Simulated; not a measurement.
Task: All-electron atom: neutral radon in [Hg] 6p4 5f2 (not the ground configuration). All-electron calculation, Dirac Kohn-Sham, PBE, spin-unpolarised, spherical densities, finite nucleus; open shells are shared between the two j in proportion to 2j + 1; Fermi nuclear charge, rms radius 5.6915 fm. Program: a radial shooting solver on a logarithmic mesh with Libxc functionals. Some entries of the table are withheld. Estimate them.

orbital,occ.,eigenvalue (eV),<r> (bohr)
1s1/2,2,-98368.15,0.01505
2s1/2,2,-17906.97,0.06253
2p1/2,2,(1),(2)
2p3/2,4,(3),(4)
3s1/2,2,-4400.593,0.1626
3p1/2,2,(5),(6)
3p3/2,4,(7),(8)
3d3/2,4,-2974.072,0.1475
3d5/2,6,-2843.819,0.1526
4s1/2,2,-1058.531,0.3565
4p1/2,2,(9),0.3563
4p3/2,4,(10),0.3915
4d3/2,4,-547.8468,(11)
4d5/2,6,-518.7114,(12)
4f5/2,6,-232.4410,0.4043
4f7/2,8,-225.3993,0.4101
5s1/2,2,-213.2534,0.7697
5p1/2,2,-164.2838,0.8113
5p3/2,4,-131.5943,0.8951
5d3/2,4,-61.2144,1.054
5d5/2,6,-56.7732,1.088
6s1/2,2,-33.1732,1.814
6p1/2,1.33333,-21.0573,2.088
6p3/2,2.66667,-16.7424,2.340
7s1/2,0,-5.5828,4.613
6d3/2,0,-4.3474,3.794
6d5/2,0,-4.0794,3.948
5f5/2,0.857143,-0.5454,9.543
5f7/2,1.14286,-0.5367,9.711

Result: 
(1) 2p1/2 eigenvalue (eV): -17238.97
(2) 2p1/2 <r> (bohr): 0.05103
(3) 2p3/2 eigenvalue (eV): -14488.53
(4) 2p3/2 <r> (bohr): 0.06045
(5) 3p1/2 eigenvalue (eV): -4095.295
(6) 3p1/2 <r> (bohr): 0.1532
(7) 3p3/2 eigenvalue (eV): -3473.230
(8) 3p3/2 <r> (bohr): 0.1703
(9) 4p1/2 eigenvalue (eV): -923.5347
(10) 4p3/2 eigenvalue (eV): -767.1781
(11) 4d3/2 <r> (bohr): 0.3924
(12) 4d5/2 <r> (bohr): 0.4033

Timing: the calculation behind this took 0.22 s on one thread (processor not recorded).
